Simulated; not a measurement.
Valence configurations of Rn2+. Calculated with a radial shooting solver on a logarithmic mesh with Libxc functionals: Dirac Kohn-Sham, PBE, spin-unpolarised, spherical densities, point nucleus; open shells fill j = l - 1/2 first. Energies are relative to [Hg] 6p4; eigenvalues in eV.

| valence | E (eV) | e(4f5/2) | e(4f7/2) | e(5d3/2) | e(5d5/2) | e(6p1/2) |
|---|---|---|---|---|---|---|
| [Hg] 6p4 | 0.000 | -239.04 | -232.00 | -67.881 | -63.445 | -27.827 |
| [Xe] 4f14 5d10 6s1 6p5 | 16.670 | -241.08 | -234.03 | -69.726 | -65.265 | -28.817 |
| [Xe] 4f14 5d9.5 6s2 6p4.5 | 20.443 | -242.71 | -235.67 | -70.585 | -66.072 | -28.812 |
| [Xe] 4f14 5d10 6p6 | 33.653 | -243.07 | -236.02 | -71.516 | -67.030 | -29.765 |
| [Xe] 4f14 5d9 6s2 6p5 | 41.809 | -246.39 | -239.35 | -73.267 | -68.677 | -29.778 |
| [Xe] 4f14 5d8 6s2 6p6 | 87.297 | -253.78 | -246.73 | -78.571 | -73.828 | -31.664 |
| [Xe] 4f13 5d10 6s2 6p5 | 219.06 | -262.13 | -254.91 | -75.844 | -71.038 | -30.042 |
| [Xe] 4f12 5d10 6s2 6p6 | 459.60 | -285.78 | -278.38 | -83.960 | -78.782 | -32.227 |

NIST lists [Hg] 6p4 as the ground configuration; this level of theory agrees among the configurations tried. The energies are those of spherical spin-averaged densities, not of single terms.

Run times: 8 timed runs behind this needed 0.23 to 0.25 s of wall time each (median 0.25 s), on one thread (processor not recorded).
